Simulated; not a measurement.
Consider the substitution at a C–Si bond: `C[SiH2][AlH][OH]` + `N=C(O)Cl` → `C/N=C(/O)Cl` + `[OH][AlH][SiH3]`.

Calculated with an electronic-structure code (gas phase, PBE0-D4/def2-TZVP geometries, no zero-point term in ΔE). CCSD(T)/CBS adds triple-zeta CCSD(T) − MP2 to the extrapolated MP2 energy (def2 sets, frozen cores). Functionals use def2-TZVPP. Each species was taken in one conformer, which may not be the lowest.

| level | ΔE (kcal/mol) |
| --- | --- |
| revPBE-D4 | 13.1 |
| BLYP-D4 | 12.7 |

Q: What does CCSD(T)/CBS give? (Estimate.)

A: the program gave: +14.1 kcal/mol. The listed levels differ from it by -1.0, -1.4 kcal/mol.

Largest T1 diagnostic among the species: 0.014.

Leaving LDA and LC-ωPBE aside and taking each functional with its dispersion term where it has one, the values, not all of them listed here, spread over 1.9 kcal/mol, from BLYP-D4 to ωB97M-V. LDA lies −1.8 kcal/mol from PBE without D4. At CCSD(T), def2-SVP lies −4.0 kcal/mol from the extrapolated value and def2-TZVPP −0.4 kcal/mol.

CCSD(T)/CBS has its own doubt, a few kJ/mol and more with outer-core shells, so smaller differences from it don't rank the levels.

Wall-clock times of runs on species here (6 to 11 atoms): BLYP-D4/def2-TZVPP single point (4 runs), 1.4 to 3 s each; CCSD(T)/def2-TZVPP single point (4 runs), 29 s to 3.8 min each. They ran on 2 threads of various Arm Neoverse and Intel Xeon processors. The hosts were shared, so the times are rough. The program was a development build.
